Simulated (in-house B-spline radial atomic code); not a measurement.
Radial electron density of Bk³⁺, [Rn] 5f8. All numbers are computed (scalar-relativistic (X2C) wB97X, spin-polarised, spherical fractional occupations, exact exchange averaged over the configuration; Fermi nucleus of rms radius 5.81532 fm) with a B-spline radial code for spherical atoms, not measured.

One-electron X2C: radii and densities carry no picture-change correction, so inner-shell <1/r> comes out high (for 1s by about 2 % at Z = 33, 5 % at 54, 10 % at 75, 30 % at 118) and <r> low.

Columns: r (bohr), 4πr²n(r) (electrons per bohr), bar.

```
0.000206     8.89 ##
0.000256    11.54 ###
0.000319    14.91 ###
0.000396    19.03 ####
0.000493    24.21 #####
0.000612    30.51 #######
0.000761    38.25 #########
0.000946    47.57 ###########
 0.00118    58.79 #############
 0.00146    71.33 ################
 0.00182    85.94 ###################
 0.00226    101.5 #######################
 0.00281    117.5 ###########################
 0.00349    132.6 ##############################
 0.00434    145.2 #################################
  0.0054    153.2 ###################################
 0.00672    154.8 ###################################
 0.00835    149.5 ##################################
  0.0104    138.9 ###############################
  0.0129    128.1 #############################
   0.016    123.8 ############################
  0.0199    132.7 ##############################
  0.0248    155.7 ###################################
  0.0308    181.8 #########################################
  0.0383    194.2 ############################################
  0.0476    182.2 #########################################
  0.0592    158.6 ####################################
  0.0736    153.4 ###################################
  0.0916    175.1 ########################################
   0.114    187.6 ###########################################
   0.142    158.5 ####################################
   0.176    122.1 ############################
   0.219    124.9 ############################
   0.272    138.8 ###############################
   0.338    111.8 #########################
    0.42    66.83 ###############
   0.523    48.22 ###########
    0.65    45.49 ##########
   0.808    35.74 ########
       1    23.92 #####
    1.25    16.12 ####
    1.55    10.53 ##
    1.93    5.331 #
     2.4    1.892 
    2.98   0.4212 
    3.71   0.0562 
    4.61 0.004247 
    5.73 0.0001769
```

On this grid the curve has 4 maxima, near 0.00672, 0.0383, 0.114, 0.272 bohr.

The 6p down radial function P(r) = rR(r), positive near the nucleus:

| r (bohr) | P |
| --- | --- |
| 0.000319 | 0.0009562 |
| 0.000493 | 0.001674 |
| 0.000761 | 0.002953 |
| 0.00118 | 0.005313 |
| 0.00182 | 0.00961 |
| 0.00281 | 0.01752 |
| 0.00434 | 0.03178 |
| 0.00672 | 0.0565 |
| 0.0104 | 0.09517 |
| 0.016 | 0.1437 |
| 0.0248 | 0.1785 |
| 0.0383 | 0.1371 |
| 0.0592 | -0.03674 |
| 0.0916 | -0.2284 |
| 0.142 | -0.08976 |
| 0.219 | 0.2984 |
| 0.338 | 0.08512 |
| 0.523 | -0.477 |
| 0.808 | 0.02586 |
| 1.25 | 0.858 |
| 1.93 | 0.7441 |
| 2.98 | 0.2298 |
| 4.61 | 0.02098 |

The calculation behind this took 9.5 s of wall time on one thread (processor not recorded).
